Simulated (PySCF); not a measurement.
**C₆ coefficients of unlike pairs at UHF**

Calculated with PySCF 2.14 from the dipole response of each species, C₆(A,B) = (3/π) ∫ α_A(iu) α_B(iu) du, in atomic units, from isotropic polarisabilities. For ions this is the dispersion term alone; charge-induced terms of lower order in 1/R come first.

| species | configuration | basis | relativity | α (bohr³) | C₆ (like pair) |
| --- | --- | --- | --- | --- | --- |
| C | [He] 2s2 2p2 (3P) | dyall-av3z (15s9p3d2f) | spin-free X2C | 11.92 | 46.17 |
| Rn²⁺ | [Xe] 4f14 5d10 6s2 6p4 (3P) | aug-cc-pVQZ-PP with ECP60MDF (7s7p5d3f2g) | core potential | 15.23 | 128.1 |
| Br³⁺ | [Ar] 3d10 4s2 4p2 (3P) | aug-cc-pVTZ-PP with one added diffuse shell each of s, d, f type with ECP10MDF (7s5p5d3f) | core potential | 6.235 | 23.10 |
| Sc³⁺ | [Ar] (1S) | def2-TZVPPD (6s6p4d2f1g) | none | 2.117 | 5.429 |

Estimate C₆ for Sc³⁺ with C.

The integral gives 13.48. The combination rule 2 C_A C_B / (C_A α_B/α_A + C_B α_A/α_B) gives 12.93 and the geometric mean 15.83.

No spin-orbit coupling is included, so Rn²⁺, close to jj coupling, stand for model states.

The other pairs:

```
      pair     C₆
   Rn²⁺, C  74.72
Sc³⁺, Rn²⁺  24.98
Sc³⁺, Br³⁺  10.61
   Br³⁺, C  31.61
Br³⁺, Rn²⁺  54.33
```
